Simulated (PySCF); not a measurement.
An unknown is described by computed data only.

Formula: C3H9Ga.

- Rotational structure: rotational constants A, B, C: 10.417, 2.185, 1.961 GHz [PBE0-D3(BJ)/def2-SVP]
- Polarisability: 68.4 au [wB97X-D/def2-SVPD]
- 13C NMR: chemical shifts (computed TMS as zero) by class: 33.9 (1 C), 26.5 (1 C), 21.7 (1 C) ppm [GIAO PBE/pcSseg-2]
- XPS: C1s 289.8, C1s 290.5, C1s 290.6 eV [ΔSCF SCAN, pcX-2 on the ionised atom, pcseg-1 elsewhere, spin-free X2C]
- Triplet: lowest triplet excitation (Tamm–Dancoff): 4.57 eV [TDA wB97X-D/def2-SVPD]
- UV, first state: lowest singlet excitation: 4.84 eV (256 nm, f = 0.002) [TDDFT wB97X-D/def2-SVPD]
- Dipole: 0.87 D [wB97X-D/def2-SVPD]

Gas-phase values; electronic properties from PySCF, density fitting. Levels stand in brackets. One conformer (not necessarily the lowest) at the PBE0-D3(BJ)/def2-SVP geometry, without solvent, vibrations or thermal averaging. The calculation (core ionisation apart) is non-relativistic and has no spin–orbit coupling, an omission that weighs most on gallium. Each NMR value is the plain mean over a class of atoms that symmetry, rotation or inversion makes alike.

Question: What is the compound? Reason from the data.

Answer: Numbering: `[CH3:1][CH2:2][CH2:3][GaH2:4]`. 3 carbons fall into 3 classes; from least to most shielded: chain CH2 carbon [C3] (33.9 ppm), chain CH2 carbon [C2] (26.5 ppm), methyl carbon [C1] (21.7 ppm). The core levels belong to: C1s 289.8 eV, chain CH2 carbon [C3]; C1s 290.5 eV, chain CH2 carbon [C2]; C1s 290.6 eV, methyl carbon [C1]. No core level of Ga was computed. The optimised geometry has point group C1 and is an asymmetric top. Structure: `CC[CH2][GaH2]`. Computed isomers that give other values at the same levels: `[CH3][Ga]([CH3])[CH3]` (core binding energies: C1s 289.6 (×3) eV); `[H][Ga]([H])[CH](C)C` (core binding energies: C1s 289.9, C1s 290.5 (×2) eV). The assignments are read from this structure; whether some other isomer fits the data as well wasn't checked. NMR values of atoms bound to Ga lack the spin–orbit term that these neighbours bring.

Shape of the structure used: `[CH3:1][CH2:2][CH2:3][GaH2:4]`: C1–C2–C3–Ga4 64°.

Time and hardware: 6 timed runs behind this (inputs of 13 atoms) took 5.9 to 79 s of wall time each (median 38 s), on one thread of Arm Neoverse V1 or Intel Xeon Platinum 8488C. Of these: PBE/pcSseg-2 NMR shielding, 56 s; TDDFT wB97X-D/def2-SVPD, 66 s; PBE0-D3(BJ)/def2-SVP geometry optimisation, 79 s. This isn't a like-for-like benchmark. The hosts were shared, so the times are rough.
